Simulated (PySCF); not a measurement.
Orbital gap (eV) of eight silicon and germanium compounds: PBE beside M06-2X, computed with PySCF for isolated molecules in the bases named; differences from unrounded values. The eight are the first of their class met in an unordered collection, after screening for sound electronic states; none was chosen by its value. Each molecule has one DFT geometry for both levels.

```
molecule                                        basis  M06-2X
------------------------------------------  ---------  ------
C₄H₇ClSi, SMILES CC(=C=CCl)[SiH3]           def2-TZVP    8.20
C2H8FNSi2, SMILES C=C[Si@@H](F)N[SiH3]      def2-TZVP    9.26
CH7ClGeSi, SMILES Cl[SiH2][CH2][GeH3]       def2-TZVP   10.70
BF₂H₃O₂Si, SMILES OB(O)[SiH](F)F            def2-TZVP    9.92
CH₄Cl₂OSi, SMILES O(C)[SiH](Cl)Cl           def2-TZVP   11.63
C2H4ClFSi2, SMILES [SiH2]([Si@@H](F)C#C)Cl  def2-TZVP    8.66
CH₅F₂NSi, SMILES N[SiH2]C(F)F               def2-TZVP    9.93
C₂H₃Cl₂FSi, SMILES C(=C(\F)[SiH2]Cl)/Cl     def2-TZVP    8.36
```

### Question
Estimate the PBE values and say how PBE differs from M06-2X over the set. (The exact figures need the calculation; the answer reports its results.)

### Answer

```csv
molecule,PBE,difference
"C₄H₇ClSi, SMILES CC(=C=CCl)[SiH3]",4.03,-4.18
"C2H8FNSi2, SMILES C=C[Si@@H](F)N[SiH3]",4.69,-4.56
"CH7ClGeSi, SMILES Cl[SiH2][CH2][GeH3]",6.60,-4.10
"BF₂H₃O₂Si, SMILES OB(O)[SiH](F)F",5.40,-4.53
"CH₄Cl₂OSi, SMILES O(C)[SiH](Cl)Cl",6.76,-4.86
"C2H4ClFSi2, SMILES [SiH2]([Si@@H](F)C#C)Cl",4.61,-4.05
"CH₅F₂NSi, SMILES N[SiH2]C(F)F",5.51,-4.42
"C₂H₃Cl₂FSi, SMILES C(=C(\F)[SiH2]Cl)/Cl",4.16,-4.20
```
PBE lies below M06-2X in 8 and above it in 0 of the eight; the mean signed difference is -4.36 and the largest -4.86 eV.
